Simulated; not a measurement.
Coulomb parameter of the 6d shell of neutral rutherfordium in the model configuration [Rn] 5f14 6d3 7s1, as a second difference U = [E(n + 0.25) + E(n - 0.25) - 2 E(n)] / (0.25)^2 with all orbitals relaxed. "Bare": the charge of the atom changes with n. "Screened": the 7s shell takes up the change at fixed total charge, which measures U(6d,6d) + U(7s,7s) - 2 U(6d,7s). All-electron calculation, scalar-relativistic Kohn-Sham, PBE, spin-unpolarised, spherical densities, finite nucleus; Fermi nuclear charge, rms radius 5.95 fm (estimated from 0.836 A^(1/3) + 0.57 fm). Program: a radial shooting solver on a logarithmic mesh with Libxc functionals.

| case | configuration | E - E(n) (eV) |
|---|---|---|
| start | [Rn] 5f14 6d3 7s1 | 0.000 |
| bare +0.25 | [Rn] 5f14 6d3.25 7s1 | -0.310 |
| bare -0.25 | [Rn] 5f14 6d2.75 7s1 | 0.651 |
| screened +0.25 | [Rn] 5f14 6d3.25 7s0.75 | 0.947 |
| screened -0.25 | [Rn] 5f14 6d2.75 7s1.25 | -0.942 |

U(bare) = 5.468 eV, U(screened by 7s) = 0.084 eV, against the Slater integral F0(6d,6d) = 8.490 eV with frozen orbitals. The step up makes a negative ion, whose loosely bound charge lowers the bare value.

Timing: 5 timed runs behind this needed 0.19 to 0.2 s of wall time each (median 0.19 s), on one thread (processor not recorded).
